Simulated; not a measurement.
Reactions of `F[SiH2][CH](F)[SnH3]`.

Program: an electronic-structure code. Geometries: PBE0-D4/def2-TZVP. ΔE: electronic, gas phase. CBS: MP2 limit from def2 TZ/QZ plus the TZ coupled-cluster correction, frozen cores. This one scheme is used for every species. Functionals use def2-TZVPP. B3LYP here is the variant with VWN-RPA as its local correlation; programs differ in this. Elements past krypton have def2 core potentials. For Se, Sn outer-core shells are correlated without core-valence functions, which leaves a few kJ/mol of doubt a bond. Scalar relativity is left out up to krypton. One conformer a species, not always the lowest.

```tsv
reaction	B2PLYP (kJ/mol)	B3LYP-D4 (kJ/mol)
`F[SiH2][CH](F)[SnH3]` + `N[SiH2]S` → `N[SiH2]S[SiH2]F` + `F[CH2][SnH3]`	-83	-82
`F[SiH2][CH](F)[SnH3]` + `C[SeH]` → `C[Se][SnH3]` + `FC[SiH2]F`	-101	-100
`F[SiH2][CH](F)[SnH3]` + HCl → `F[SiH2]C(F)Cl` + `[SnH4]`	27	28
`F[SiH2][CH](F)[SnH3]` + `O=CO` → `O=C[O][SnH3]` + `FC[SiH2]F`	-75	-71
`F[SiH2][CH](F)[SnH3]` + `N[SiH](O)O` → `O[SiH](O)N[SiH2]F` + `F[CH2][SnH3]`	-89	-88
`F[SiH2][CH](F)[SnH3]` + `O[SiH2]F` → `F[SiH2]O[SiH2]F` + `F[CH2][SnH3]`	-140	-136
`F[SiH2][CH](F)[SnH3]` + `O[SiH2][SiH3]` → `O[SiH2][SiH2][SnH3]` + `FC[SiH2]F`	-61	-63
`F[SiH2][CH](F)[SnH3]` + H₂O → `[OH][SnH3]` + `FC[SiH2]F`	-47	-41
`F[SiH2][CH](F)[SnH3]` + H₂ → `F[CH]([SiH3])[SnH3]` + H–F	115	115
`F[SiH2][CH](F)[SnH3]` → `[CH]F` + `F[SiH2][SnH3]`	336	338
```

Q: Give the CCSD(T)/CBS values in the same order. (Estimate.)

A: Computed: -83, -101, 38, -72, -87, -135, -63, -35, 111, 341 kJ/mol.

Largest T1 diagnostic: 0.018, for `[CH]F`.

Wall-clock times of runs on species here (2 to 12 atoms): PBE0-D4/def2-TZVPP single point (25 runs), 0.05 to 14 s each on 2 to 4 threads, plus one NVIDIA H100 GPU for one of the runs; PBE0-D4/def2-TZVP vibrational analysis (22 runs), 0.15 s to 6.5 min each on 2 to 4 threads. They ran on various AMD EPYC, Arm Neoverse and Intel Xeon processors (where recorded). Some hosts and some GPUs were shared with other jobs. The program was a development build.
